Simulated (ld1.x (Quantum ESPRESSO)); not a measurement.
# dysprosium: PAW pseudisation with PW91, scalar-relativistic reference atom.

| Quantity | Value |
| --- | --- |
| Element | Dy |
| Generator | ld1.x (Quantum ESPRESSO) 7.5 |
| Type | PAW |
| Functional | PW91 |
| Relativity | scalar-relativistic |
| Frozen core | [Kr] 4d10 4f9 |
| Valence charge | 11 |
| Reference configuration | 5s2 5p6 5d1 6s0 6p0 (charge +2) |
| Partial waves | 5s (bound): rcut 1.75, rcutus 1.95 bohr; 6s (bound, empty): rcut 1.75, rcutus 1.95 bohr; 5p (bound): rcut 2.00, rcutus 2.40 bohr; 6p (bound, empty): rcut 2.00, rcutus 2.40 bohr; 5d (bound): rcut 2.35, rcutus 2.70 bohr; 5d channel at -0.5 Ry: rcut 2.35, rcutus 2.70 bohr |
| Local potential | all-electron potential smoothed inside 1.45 bohr (lloc = -1) |
| Core correction | Bessel-smoothed model core, default radius (core density twice the valence density) |
| Augmentation charge | BESSEL, radius 1.60 bohr |

All-electron outer shells of the reference configuration (PW91, scalar-relativistic, ld1.x):

```
shell  level (eV)  outermost node (bohr)  outermost maximum (bohr)
   5s      -66.98                   0.63                      1.14
   5p      -42.60                   0.67                      1.30
   4f      -23.33                      –                      0.53
   6s      -15.51                   1.53                      2.96
   5d      -15.24                   0.76                      1.84
   6p      -11.07                   1.81                      3.71
```

What the tests gave:

```json
{
 "Largest excitation error": "-64 meV (all-electron minus pseudo) for 5s2 5p6 5d0 6s0 6p0, out of 7 test configurations",
 "Lowest eigenvalue of the overlap operator": "-0.23 (s channel); it is negative, so in a basis up to 400 Ry S is not positive definite and the file is unfit for use"
}
```

The ghost test of this file was not conclusive. Its overlap operator is not positive definite in a basis up to 400 Ry (lowest eigenvalue s -0.23, p -0.21), so the file is unfit for use: the generalised eigenproblem breaks down once the basis is large enough, and its test numbers describe a broken file.

Generation and tests took about 2.5 s on one core of a shared server CPU.
